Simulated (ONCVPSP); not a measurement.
lead: ONCV pseudisation with PBE, non-relativistic reference atom.

- Element: lead
- Generator: ONCVPSP 4.0.1
- Type: optimised norm-conserving Vanderbilt (ONCV)
- Functional: PBE
- Relativity: non-relativistic
- Frozen core: [Xe] 4f14 5d10
- Valence charge: 4
- Reference configuration: 6s2 6p2
- Partial waves: 6s: rc 2.05 bohr, ncon 3, nbas 7, qcut 3.8 1/bohr, 3 projectors, debl 1.6 Ha; 6p: rc 2.55 bohr, ncon 5, nbas 9, qcut 3.8 1/bohr, 2 projectors, debl 1.5 Ha; d scattering state at 0.04 Ha: rc 2.05 bohr, ncon 4, nbas 8, qcut 4.5 1/bohr, 2 projectors, debl 2.5 Ha
- Local potential: polynomial inside 1.85 bohr (lpopt 1, dvloc0 0 Ha)
- Core correction: Teter function, fcfact 2.75, rcfact 1.6

All-electron outer shells of the reference configuration (PBE, non-relativistic, ld1.x):

```json
{"shell": "5p", "level (eV)": "-79.99", "outermost node (bohr)": "0.51", "outermost maximum (bohr)": "0.92"}
{"shell": "5d", "level (eV)": "-24.47", "outermost node (bohr)": "0.53", "outermost maximum (bohr)": "1.06"}
{"shell": "6s", "level (eV)": "-9.47", "outermost node (bohr)": "1.13", "outermost maximum (bohr)": "2.24"}
{"shell": "6p", "level (eV)": "-3.68", "outermost node (bohr)": "1.23", "outermost maximum (bohr)": "2.73"}
```

Question: Does this generation succeed?

Answer: No. ONCVPSP 4.0.1 stopped with "ERROR pspot: first pseudo wave function has node, program will stop": the optimised pseudo-wave of the first projector has a node, so the radial equation cannot be inverted for a potential. It happened in the s channel.

Timing: the ONCVPSP run behind this lasted 0.29 s of wall time on one thread (processor not recorded).
